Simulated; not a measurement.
A geometry optimisation was started from the structure below. [HfH3(OH)2]−, start shape: pentagonal planar.

```xyz
8

Hf     0.1947     0.5992     0.0000
H      2.2139     0.5992     0.0000
H      0.8187     2.5196     0.0000
H     -1.4388     1.7861     0.0000
O     -1.7164    -0.7893     0.0000
H     -2.0480    -1.0302    -0.8791
O      0.9247    -1.6474     0.0000
H      1.0514    -2.0373     0.8791
```
Charge -1, spin multiplicity 1.

**Question.** What does the optimisation end at, by PBE-D3(BJ)/def2-TZVPD with def2 ECPs, restricted as run?

**Answer.** After 47 energy evaluations the energy has fallen by 453.1 kJ/mol and the intended bonds are there, in a shape that is five-coordinate with largest angles of 147° and 135°. The end point (C1): minimum.

Final distances Hf1–H2 1.932 Å, Hf1–H3 1.943 Å, Hf1–H4 1.934 Å, Hf1–O5 2.002 Å, Hf1–O7 2.011 Å; angles at Hf1 76, 79, 88, 94, 104, 109, 110, 111, 135, 147°.

Another start of this set ends 4.53 kJ/mol lower at this level (distorted trigonal bipyramidal, trans O/O; that end against this one: sorted bond angles differing by up to 52°; H–O–Hf–O torsions 0° against 154/180°; C2v). Spin–orbit coupling is left out, which matters for heavy atoms. Bonds are judged by distance (1.2 times the sum of covalent radii, 1.32 for bridging hydrogen, 1.5 where pieces are held stiffly; atoms across a flat four-ring of two O, N, S or halogen bridges, and doubly bridged s-block atoms, are not joined).
